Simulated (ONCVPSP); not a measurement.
## palladium ONCV: all-electron and pseudo phase curves

ONCVPSP 4.0.1 input, shortened (lines: element, Z, core and valence counts, functional; n l f; lmax; l rc ep ncon nbas qcut; lloc lpopt rc5 dvloc0; l nproj debl; icmod fcfact rcfact), PBEsol, scalar-relativistic:

```
  Pd 46.00    6    3  -116133      upf
    1    0    2.00
    2    0    2.00
    2    1    6.00
    3    0    2.00
    3    1    6.00
    3    2   10.00
    4    0    2.00
    4    1    6.00
    4    2    7.00
    2
    0    1.45    0.00    3    7    9.90
    1    1.10    0.00    4    8    6.10
    2    1.20    0.00    5    8    9.50
    4    5    0.95    2.00
    0    1    3.80
    1    3    0.60
    2    3    2.90
    3    3.25    1.20
```

In the p channel the program set the typed energies aside and used -3.358, 0.250, 0.850 Ha.

The phase is arctan(r·R′/R) of the radial function R(r), unwrapped; energies in Ha, scanned from -6 to 5 Ha. A pole is an energy at which the radial function vanishes at the test radius. The pseudo phase is shifted by a multiple of π to meet the all-electron one at the reference energy, and phase errors are pseudo minus all-electron; the curves can meet again beyond the range given. Levels narrower than the energy grid can be missing from the lists of poles.

For each channel, where are the poles, and over which energies does the pseudopotential scatter like the atom?

| channel | radius (bohr) | reference energy (Ha) | poles, all-electron | poles, pseudo | unbroken range about the reference energy with phases within 0.05 rad | phase error 1 Ha above the reference energy (rad) |
| --- | --- | --- | --- | --- | --- | --- |
| s | 1.47 | -4.63 | -3.93 | -3.94, -0.63 | below -2.4 | -0.006 |
| p | 1.12 | -3.36 | 0.82 | 0.82 | the whole range | -0.000 |
| d | 1.22 | -1.53 | 2.01 | 2.01 | the whole range | +0.000 |

Note: ghosts flagged at negative energy: p at -4284.7 eV, d at -1457.8 eV, s at -36.2 eV; no localised positive-energy state flagged. A true bound ghost makes a file unfit for plane-wave use.

Phases in the s channel:

```json
{"E (Ha)": "-5.96", "all-electron": "0.785", "pseudo": "0.773"}
{"E (Ha)": "-5.40", "all-electron": "-0.127", "pseudo": "-0.146"}
{"E (Ha)": "-4.84", "all-electron": "-1.167", "pseudo": "-1.168"}
{"E (Ha)": "-4.28", "all-electron": "-1.478", "pseudo": "-1.479"}
{"E (Ha)": "-3.72", "all-electron": "-1.611", "pseudo": "-1.616"}
{"E (Ha)": "-3.16", "all-electron": "-1.695", "pseudo": "-1.708"}
{"E (Ha)": "-2.60", "all-electron": "-1.763", "pseudo": "-1.795"}
{"E (Ha)": "-2.04", "all-electron": "-1.831", "pseudo": "-1.918"}
{"E (Ha)": "-1.48", "all-electron": "-1.911", "pseudo": "-2.299"}
{"E (Ha)": "-0.92", "all-electron": "-2.019", "pseudo": "-4.419"}
{"E (Ha)": "-0.36", "all-electron": "-2.187", "pseudo": "-4.836"}
{"E (Ha)": "0.20", "all-electron": "-2.483", "pseudo": "-5.013"}
{"E (Ha)": "0.76", "all-electron": "-3.011", "pseudo": "-5.210"}
{"E (Ha)": "1.32", "all-electron": "-3.635", "pseudo": "-5.545"}
{"E (Ha)": "1.88", "all-electron": "-4.041", "pseudo": "-6.181"}
{"E (Ha)": "2.44", "all-electron": "-4.260", "pseudo": "-6.883"}
{"E (Ha)": "3.00", "all-electron": "-4.387", "pseudo": "-7.267"}
{"E (Ha)": "3.56", "all-electron": "-4.469", "pseudo": "-7.458"}
{"E (Ha)": "4.12", "all-electron": "-4.527", "pseudo": "-7.568"}
{"E (Ha)": "4.68", "all-electron": "-4.569", "pseudo": "-7.640"}
```

Cost: the ONCVPSP run behind this took 6.2 s of wall time on one thread (processor not recorded).
